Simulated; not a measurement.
Species: Cs3+. Configuration: [Kr] 4d10 5p4 4f2 (not the ground configuration). Calculated with a radial shooting solver on a logarithmic mesh with Libxc functionals: Dirac Kohn-Sham, BLYP, spin-unpolarised, spherical densities, point nucleus; open shells fill j = l - 1/2 first.

X-ray form factor f0, the Fourier transform of the density (f0(0) = 52):

| sin(theta)/lambda (1/angstrom) | f0 (electrons) |
|---|---|
| 0.05 | 51.299 |
| 0.1 | 49.397 |
| 0.15 | 46.759 |
| 0.2 | 43.850 |
| 0.25 | 40.978 |
| 0.3 | 38.284 |
| 0.4 | 33.510 |
| 0.5 | 29.438 |
| 0.6 | 25.999 |
| 0.8 | 20.990 |
| 1 | 17.882 |
| 1.25 | 15.178 |
| 1.5 | 12.824 |
| 2 | 8.869 |

The run behind this took 0.17 s (wall time) on one thread (processor not recorded).
